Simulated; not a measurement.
Program: an electronic-structure code.

Input file:

```yaml
crystal:
  periodic: [false, false, false]
  atoms:
    - { symbol: B, position_ang: [0.018799, 0.049256, -0.06117] }
    - { symbol: F, position_ang: [-0.19581, 1.129129, 0.704249] }
    - { symbol: O, position_ang: [1.155252, 0.012197, -0.793163] }
    - { symbol: H, position_ang: [1.236406, -0.801935, -1.305539] }
    - { symbol: O, position_ang: [-0.885684, -0.965339, -0.083762] }
    - { symbol: H, position_ang: [-1.633672, -0.818794, 0.509414] }
    - { symbol: Si, position_ang: [0.323821, 0.017334, 3.644916] }
    - { symbol: H, position_ang: [-0.262232, -1.003978, 2.725691] }
    - { symbol: H, position_ang: [0.627038, -0.599251, 4.971855] }
    - { symbol: H, position_ang: [-0.593819, 1.182782, 3.79331] }
magnetization:
  spin_polarized: true
  initial_magnetization: 1
basis:
  gaussian: { orbitals: def2-SVP }
hamiltonian:
  xc: b3lyp
  dispersion: d4
neb:
  order_check: false
  images: 9
  f_tol: 0.05
  max_iterations: 8
  spring: 0.5
  final_atoms:
    - { symbol: B, position_ang: [-0.14619151, -0.31881229, -0.48291068] }
    - { symbol: F, position_ang: [-0.17898745, -1.55107388, 2.20831638] }
    - { symbol: O, position_ang: [0.91722765, 0.21414392, 0.16866974] }
    - { symbol: H, position_ang: [1.7414004, -0.24783986, -0.02357259] }
    - { symbol: O, position_ang: [-1.37648768, 0.20067596, -0.2983073] }
    - { symbol: H, position_ang: [-2.0605415, -0.25823396, -0.79842003] }
    - { symbol: Si, position_ang: [0.15485517, -0.23014413, 3.11466658] }
    - { symbol: H, position_ang: [-0.2733351, -0.55331798, 4.50540577] }
    - { symbol: H, position_ang: [1.62142174, 0.0119118, 3.10376206] }
    - { symbol: H, position_ang: [-0.60926272, 0.93409141, 2.60819107] }
  initial_path: idpp
  optimiser: cg
```

Run as:

```bash
$ dft run input.yaml --threads 4 --pin off --max-ram 5120MiB --backend cpu --events-out ev --progress --plain --runs-dir out
```

**Question.** What happens when this is run?

**Answer.** The program refused the input.

```
Error: YAML parse error: error: line 40 column 14: unknown variant `cg`, expected one of quadratic_models, fire, lbfgs
  --> <input>:40:14
   |
38 |     - { symbol: H, position_ang: [-0.60926272, 0.93409141, 2.60819107] }
39 |   initial_path: idpp
40 |   optimiser: cg
   |              ^ unknown variant `cg`, expected one of quadratic_models, fire, lbfgs
```

Timing: the B3LYP-D4/def2-SVP path search behind this (10 atoms in its input) lasted 0.02 s of wall time on 4 threads of Arm Neoverse V1. The host was shared with other jobs. The program was a development build.
